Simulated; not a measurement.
Reactions of C3H5NO, SMILES `COCC#N`.

Program: an electronic-structure code. Geometries: PBE0-D4/def2-TZVP. ΔE: electronic, gas phase. CCSD(T)/CBS is the MP2 limit (def2-TZVPP, def2-QZVPP) plus CCSD(T) − MP2 in def2-TZVPP, frozen cores. This one scheme is used for every species. DFT in def2-TZVPP. For Se outer-core shells are correlated without core-valence functions, which leaves a few kJ/mol of doubt a bond. Scalar relativity is left out up to krypton. One conformer a species, not always the lowest.

```tsv
reaction	PBE-D4 (eV)	HF/CBS(def2) (eV)	r2SCAN-D4 (eV)	CCSD(T)/CBS(def2) (eV)
`COCC#N` + H–F → `COCF` + `C#N`	0.32	0.15	0.27	0.34
`COCC#N` + `O=CO` → `N#COC=O` + `COC`	1.03	1.16	1.07	1.17
`COCC#N` + `O=CO` → `COCOC=O` + `C#N`	0.45	0.36	0.40	0.37
`COCC#N` + `CCO` → `CCOCC#N` + CH₃OH	0.04	0.07	0.04	0.03
`COCC#N` + `C[SeH]` → `C[Se]C#N` + `COC`	0.04	0.18	0.06	0.08
`COCC#N` → `COC=C=N`	0.94	1.44	1.04	1.31
```

Largest T1 diagnostic: 0.017, for `N#COC=O`.

Wall-clock times of runs on species here: PBE0-D4/def2-TZVP vibrational analysis (13 runs), 1.2 s to 5.5 min each. They ran on 2 to 4 threads of various AMD EPYC and Arm Neoverse processors (where recorded). Some shared hosts; development build.
